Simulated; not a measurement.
Results of a calculation; reference values are marked as such.
All-electron atom: Es II in [Rn] 5f11 6d1 (not the ground configuration). Code: a radial shooting solver on a logarithmic mesh with Libxc functionals. Model: non-relativistic Kohn-Sham, BLYP, spin-polarised, spherical densities, point nucleus; open shells are filled with parallel spins first (spin-orbit coupling, left out, can overturn this in heavy ions); relativity is left out, which matters for an element this heavy.

Radial electron density D(r) = 4 pi r^2 rho(r):

```
   r/bohr * D(r) (the largest magnitude, 184, reaches the edge; | marks zero)
0.0009524 | *
 0.001312 |  *
 0.001792 |     *
 0.002467 |         *
 0.003398 |               *
 0.004642 |                      *
 0.006393 |                              *
 0.008734 |                                    *
  0.01203 |                                     *
  0.01643 |                                    *
  0.02263 |                                    *
  0.03116 |                                            *
  0.04257 |                                                      *
  0.05863 |                                                    *
  0.08009 |                                               *
   0.1103 |                                                      *
   0.1519 |                                              *
   0.2075 |                                     *
   0.2858 |                                         *
   0.3904 |                       *
   0.5376 |             *
   0.7404 |             *
    1.011 |      *
    1.393 |   *
    1.903 | *
    2.621 |*
     3.58 *
     4.93 *
     6.79 *
    9.276 *
```

D(r) has 5 maxima, at r = 0.0115, 0.0472, 0.117, 0.270, 0.636 bohr, and minima at 0.0193, 0.0770, 0.201, 0.525 bohr, inside which lie 1.89, 11.42, 31.21, 62.22 electrons.

Cost: the run behind this needed 0.32 s of wall time on one thread (processor not recorded).
